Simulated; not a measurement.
Reactions of BGaH6OSi (`[OH][GaH][BH][SiH3]`).

Gas-phase electronic energies from the program, PBE0-D4/def2-TZVP geometries. CCSD(T)/CBS adds triple-zeta CCSD(T) − MP2 to the extrapolated MP2 energy (def2 sets, frozen cores). This one scheme is used for every species. Functionals use def2-TZVPP. For Ga, Ge, Sc outer-core shells are correlated without core-valence functions, which leaves a few kJ/mol of doubt a bond. Scalar relativity is left out up to krypton. Each species was taken in one conformer, which may not be the lowest.

```csv
reaction,B2PLYP (eV)
`[OH][GaH][BH][SiH3]` + NH₃ → `[NH2][GaH][BH][SiH3]` + H₂O,0.24
`[OH][GaH][BH][SiH3]` + `N=CF` → `F/C=N\B[SiH3]` + `[OH][GaH2]`,-1.37
`[OH][GaH][BH][SiH3]` + `COCS` → `COCS[SiH3]` + `[BH2][GaH][OH]`,-0.62
`[OH][GaH][BH][SiH3]` + `N[SiH2]S` → `[SiH3]N[SiH2]S` + `[BH2][GaH][OH]`,-0.66
`[OH][GaH][BH][SiH3]` + `[OH][Sc]([F])[O][SiH3]` → `[F][Sc]([O][SiH3])[O][SiH3]` + `[BH2][GaH][OH]`,-1.23
`[OH][GaH][BH][SiH3]` + H₂ → `[SiH3][BH][GaH2]` + H₂O,0.53
`[OH][GaH][BH][SiH3]` + `[SiH3]S` → `[SiH3]BS[SiH3]` + `[OH][GaH2]`,-1.10
`[OH][GaH][BH][SiH3]` + `BF` → `[OH][GaH][BH]BF` + SiH₄,-0.06
`[OH][GaH][BH][SiH3]` + `OCS` → `[SiH3]BOCS` + `[OH][GaH2]`,-1.68
`[OH][GaH][BH][SiH3]` + `[CH3][Ge][OH]` → `[CH3][Ge][O][SiH3]` + `[BH2][GaH][OH]`,-1.10
```

Problem. Give the CCSD(T)/CBS values in the same order. (Estimate.)

Solution. The program gave: 0.15, -1.21, -0.63, -0.64, -1.20, 0.50, -1.05, -0.01, -1.56, -1.06 eV.

Largest T1 diagnostic: 0.016, for `[OH][Sc]([F])[O][SiH3]`.

Wall times of runs on species here (2 to 13 atoms): PBE0-D4/def2-TZVPP single point (25 runs), 0.05 to 10 s each on 2 to 4 threads; PBE0-D4/def2-TZVP vibrational analysis (21 runs), 0.15 s to 7.9 min each on 2 to 4 threads, plus one NVIDIA H100 GPU for one of the runs. They ran on various AMD EPYC, Arm Neoverse and Intel Xeon processors (where recorded). Some hosts and some GPUs were shared, so the times are rough. The program was a development build.
